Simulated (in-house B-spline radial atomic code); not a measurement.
Inner levels of francium as electrons are removed. A shift is the extra binding of the orbital against the neutral atom ([Rn] 7s1). Computed with an all-electron radial atomic-structure program (B-spline basis): non-relativistic Hartree-Fock, average of the configuration, point nuclei.

This level leaves out relativity, spin-orbit splitting included, which matters for heavy ions.

```csv
ion,configuration,shift of 4p (eV),shift of 2p (eV),shift of 2s (eV),radius of 4p (bohr),radius of 2p (bohr),radius of 2s (bohr),Σ<r²> (bohr²),change of density at nucleus (bohr⁻³)
Fr26+,[Kr] 4d10 4f14 5s1,636.5,680.05,677.72,0.38924,0.061566,0.072881,6.5656,-160.06
Fr27+,[Kr] 4d10 4f14,673.37,720.82,718.01,0.38878,0.061564,0.072881,5.9165,-577.46
Fr28+,[Kr] 4d10 4f13,728.05,785.21,782.68,0.38681,0.061566,0.072883,5.6618,-542.78
Fr29+,[Kr] 4d10 4f12,783.6,851.14,848.88,0.38483,0.061569,0.072886,5.4183,-506.45
Fr30+,[Kr] 4d10 4f11,840.01,918.58,916.61,0.38283,0.061571,0.072888,5.1854,-468.46
Fr31+,[Kr] 4d10 4f10,897.27,987.54,985.86,0.38082,0.061574,0.072891,4.9622,-428.79
```

Run times: 7 timed runs behind this needed 0.06 to 0.33 s of wall time each (median 0.09 s), on one thread (processor not recorded).
